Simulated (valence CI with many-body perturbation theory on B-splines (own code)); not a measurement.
# Ra⁶⁺: electric-dipole lines

Method: valence CI with perturbative core correlation (CI+MBPT): four valence electrons over a frozen Dirac-Fock core [Xe] 4f14 5d10, radial functions for each j: 11 s, 11 p, 9 d, 7 f, 5 g, 2 h, 1 i, with the one-electron correlation potential Σ1 (screened to all orders), the two-electron term Σ2, the three-electron term Σ3, Breit, model QED; selected single and double excitations, second order for the rest, scaled by the run's own slope (own B-spline code, finite nucleus).

Against measured spectra of neutral and singly charged lanthanides and actinides this method errs by a few hundred cm⁻¹ within a configuration and by up to about 5,000 between configurations. No measured levels were compared; by estimate levels hold to about 250 cm⁻¹ or 0.2 % of their energy and the worst to 1 %, as in measured heavy ions of charge 2 to 7; those with d or f electrons hold less well. Core correlation moves these levels by up to 16000 cm⁻¹, and in measured spectra 5 to 20 % of such shifts remained as error; rates that hang on mixing are uncertain with them. The list stops below the first excitations out of the core.

Lines 1 to 50 of 240 in falling wavelength, among levels below 368340 cm⁻¹, chosen from the strongest by gf and those to the six lowest levels. Wavelengths and rates use the calculated energies, so an error of 500 cm⁻¹ moves a line at 1343 nm by 6.7 % and its rate by three times that or more. Electric multipoles are in the length gauge, E1 and E2 with the static RPA response of the core. Weak lines are less certain than strong ones. Lines between different terms over intervals too small for the method are left out, as are lines whose strength nearly cancels. The highest levels of a list are the least certain.

Levels are named by their leading jj configuration (3d3/2^4 stands for four electrons in 3d with j = 3/2), which in mixed levels can hold well under half, so a name can repeat and another be missing. Letters in brackets count levels of one name in rising energy.

| λ vac (nm) | Upper | Lower | A (s⁻¹) | S (a.u.) |
| --- | --- | --- | --- | --- |
| 1343 | (6s 6p1/2 6p3/2^2) J=2 [b] | (5f5/2 6s^2 6p3/2) J=3 | 7.99e+04 | 4.77e-01 |
| 1215 | (5f7/2 6s^2 6p3/2) J=4 | (6s^2 6p1/2 6d5/2) J=3 | 5.12e+04 | 4.07e-01 |
| 1177 | (5f5/2 6s^2 6p1/2) J=2 | (6s 6p1/2^2 6p3/2) J=1 | 1.01e+05 | 4.07e-01 |
| 543.2 | (6s^2 6p3/2 6d5/2) J=2 | (5f7/2 6s^2 6p3/2) J=2 | 7.26e+05 | 2.87e-01 |
| 510.2 | (5f5/2 6s^2 6p1/2) J=3 | (6s 6p1/2^2 6p3/2) J=2 | 1.03e+04 | 4.72e-03 |
| 500.1 | (6s 6p1/2 6p3/2^2) J=2 [a] | (5f7/2 6s^2 6p1/2) J=3 | 2.96e+06 | 9.13e-01 |
| 498.1 | (6s 6p1/2^2 6d3/2) J=2 | (5f7/2 6s 6p1/2^2) J=3 | 6.66e+05 | 2.03e-01 |
| 459.6 | (6s^2 6p1/2 6d3/2) J=2 | (5f5/2 6s^2 6p1/2) J=2 | 1.17e+06 | 2.80e-01 |
| 413.4 | (5f7/2 6s^2 6p3/2) J=4 | (6s 6p1/2 6p3/2^2) J=3 | 4.73e+05 | 1.48e-01 |
| 374.1 | (5f7/2 6s^2 6p1/2) J=3 | (6s 6p1/2^2 6p3/2) J=2 | 1.25e+06 | 2.27e-01 |
| 349.4 | (6s 6p1/2 6p3/2^2) J=3 | (5f7/2 6s^2 6p1/2) J=4 | 1.28e+07 | 1.89e+00 |
| 348.7 | (5f5/2 6s^2 6p1/2) J=2 | (6s 6p1/2^2 6p3/2) J=2 | 1.73e+05 | 1.81e-02 |
| 332.3 | (6s^2 6p3/2 6d3/2) J=3 | (5f5/2 6s^2 6p3/2) J=4 | 4.69e+06 | 5.94e-01 |
| 332.3 | (6s^2 6p1/2 7p3/2) J=2 | (5f5/2 6s 6p1/2^2) J=3 | 1.07e+06 | 9.65e-02 |
| 324.3 | (6s^2 6p1/2 6d3/2) J=2 | (5f5/2 6s^2 6p1/2) J=3 | 3.89e+07 | 3.27e+00 |
| 319.1 | (6s^2 6p3/2 6d5/2) J=2 | (5f7/2 6s^2 6p3/2) J=3 | 2.11e+07 | 1.69e+00 |
| 316.8 | (6s^2 6p3/2 6d5/2) J=2 | (5f5/2 6s^2 6p3/2) J=2 | 1.47e+06 | 1.15e-01 |
| 302.1 | (6s^2 6p1/2 7p3/2) J=2 | (6s^2 6p3/2 6d5/2) J=3 | 1.59e+06 | 1.08e-01 |
| 282.3 | (6s 6p1/2^2 6d3/2) J=2 | (5f5/2 6s 6p1/2^2) J=3 | 5.03e+07 | 2.79e+00 |
| 279.3 | (6s^2 6p3/2 6d3/2) J=1 | (5f5/2 6s^2 6p3/2) J=1 | 1.35e+07 | 4.36e-01 |
| 277.9 | (6s 6p1/2^2 6d3/2) J=1 | (5f5/2 6s 6p1/2^2) J=2 | 8.00e+07 | 2.54e+00 |
| 269.7 | (6s^2 6p3/2 6d5/2) J=4 | (5f7/2 6s^2 6p3/2) J=5 | 6.65e+07 | 5.80e+00 |
| 268.8 | (6s^2 6p3/2 6d3/2) J=2 | (5f7/2 6s^2 6p3/2) J=3 | 3.17e+06 | 1.52e-01 |
| 267.2 | (6s^2 6p3/2 6d3/2) J=2 | (5f5/2 6s^2 6p3/2) J=2 | 1.09e+07 | 5.12e-01 |
| 263.7 | (6s 6p1/2 6p3/2^2) J=3 | (5f5/2 6s^2 6p1/2) J=3 | 1.36e+06 | 8.61e-02 |
| 263.4 | (6s 6p1/2^2 6d3/2) J=2 | (5f5/2 6s 6p1/2^2) J=2 | 8.09e+06 | 3.65e-01 |
| 262.5 | (6s^2 6p3/2 6d3/2) J=0 | (5f5/2 6s^2 6p3/2) J=1 | 6.15e+07 | 5.49e-01 |
| 260.2 | (6s 6p1/2^2 6d3/2) J=2 | (6s^2 6p3/2 6d5/2) J=3 | 9.90e+06 | 4.30e-01 |
| 260.0 | (6s^2 6p3/2 6d3/2) J=3 | (5f7/2 6s^2 6p3/2) J=3 | 4.78e+06 | 2.90e-01 |
| 258.5 | (6s^2 6p3/2 6d3/2) J=3 | (5f5/2 6s^2 6p3/2) J=2 | 1.54e+06 | 9.20e-02 |
| 258.3 | (6s^2 6p3/2 6d5/2) J=2 | (5f5/2 6s^2 6p3/2) J=3 | 9.52e+06 | 4.05e-01 |
| 255.7 | (6s^2 6p3/2 6d3/2) J=1 | (5f5/2 6s^2 6p3/2) J=2 | 4.20e+07 | 1.04e+00 |
| 254.8 | (6s^2 6p3/2 6d5/2) J=4 | (5f7/2 6s^2 6p3/2) J=4 | 1.06e+07 | 7.80e-01 |
| 253.4 | (6s^2 6p1/2 6d3/2) J=1 | (5f5/2 6s^2 6p1/2) J=2 | 6.17e+07 | 1.48e+00 |
| 235.8 | (6s^2 6p3/2 6d5/2) J=1 | (5f7/2 6s^2 6p3/2) J=2 | 6.62e+07 | 1.28e+00 |
| 235.3 | (6s^2 6p3/2 6d5/2) J=3 | (5f7/2 6s^2 6p3/2) J=2 | 2.26e+06 | 1.02e-01 |
| 234.8 | (6s^2 6p3/2 6d3/2) J=3 | (5f7/2 6s^2 6p3/2) J=4 | 5.68e+07 | 2.54e+00 |
| 229.3 | (6s 6p1/2^2 6d5/2) J=3 | (5f7/2 6s 6p1/2^2) J=4 | 1.23e+08 | 5.10e+00 |
| 224.3 | (6s^2 6p3/2 6d3/2) J=2 | (5f5/2 6s^2 6p3/2) J=3 | 5.56e+07 | 1.55e+00 |
| 224.3 | (6s^2 6p1/2 6d5/2) J=3 | (5f7/2 6s^2 6p1/2) J=4 | 6.85e+07 | 2.67e+00 |
| 221.0 | (6s^2 6p1/2 7p1/2) J=1 | (6s^2 6p1/2 7s) J=1 | 2.72e+08 | 4.34e+00 |
| 218.2 | (6s^2 6p3/2 6d3/2) J=3 | (5f5/2 6s^2 6p3/2) J=3 | 1.03e+07 | 3.71e-01 |
| 215.2 | (6s^2 6p1/2 6d5/2) J=2 | (5f7/2 6s^2 6p1/2) J=3 | 8.13e+07 | 2.00e+00 |
| 214.0 | (6s^2 6p1/2 7p1/2) J=1 | (6s^2 6p1/2 7s) J=0 | 1.60e+08 | 2.32e+00 |
| 213.9 | (6s^2 6p1/2 6d5/2) J=3 | (5f7/2 6s^2 6p1/2) J=3 | 3.09e+06 | 1.05e-01 |
| 212.5 | (6s^2 6p3/2 6d5/2) J=3 | (5f5/2 6s^2 6p3/2) J=4 | 6.95e+07 | 2.30e+00 |
| 211.4 | (6s 6p1/2^2 6d5/2) J=3 | (5f5/2 6s 6p1/2^2) J=3 | 1.20e+07 | 3.93e-01 |
| 210.4 | (6s 6p3/2^3) J=2 | (5f7/2 6s^2 6p3/2) J=2 | 3.79e+06 | 8.71e-02 |
| 199.7 | (5f5/2 6s 6p1/2^2) J=3 | (5f5/2 6s^2 6p3/2) J=4 | 1.53e+07 | 4.22e-01 |
| 199.7 | (6s^2 6p1/2 7p3/2) J=2 | (6s^2 6p3/2 6d3/2) J=3 | 5.52e+06 | 1.08e-01 |

Timing: the run behind this took 7 min (wall time) on one thread of Intel Xeon at 2.3 GHz. The host was shared, so the time is rough.
